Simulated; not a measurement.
Excited configurations of Pu: one electron is placed in a higher orbital outside [Rn] 5f6 7s1. The ground configuration is [Rn] 5f6 7s2. Method: scalar-relativistic Kohn-Sham, PBE, spin-polarised, spherical densities, finite nucleus; open shells are filled with parallel spins first (spin-orbit coupling, left out, can overturn this in heavy ions); Fermi nuclear charge, rms radius 5.8948 fm; computed with a radial shooting solver on a logarithmic mesh with Libxc functionals. Excitation = E - E(ground); binding = E(ion) - E, where the ion is the core of charge +1; n* = 1/sqrt(2 binding) in atomic units, and the quantum defect is n - n*.

outer orbital,excitation (eV),binding (eV),eigenvalue (eV),<r> (bohr)
6d,1.542,4.235,-1.452,3.694
6f,4.794,0.983,-0.470,16.21
7p,2.199,3.578,-1.892,5.773
7d,4.246,1.531,-0.790,11.63
7f,5.077,0.700,-0.403,27.33

The Delta-SCF ionisation energy is 5.777 eV (NIST Atomic Spectra Database: 6.026 eV, measured). Self-interaction in the functional shifts the binding energies and quantum defects, so they are the method's values and not measured ones. Open shells are spherical and high-spin; term and fine-structure splittings are not resolved. Spin-orbit splitting is averaged out at the scalar-relativistic level.

Time and hardware: 7 timed runs behind this took 0.36 to 0.66 s of wall time each (median 0.38 s), on one thread (processor not recorded).
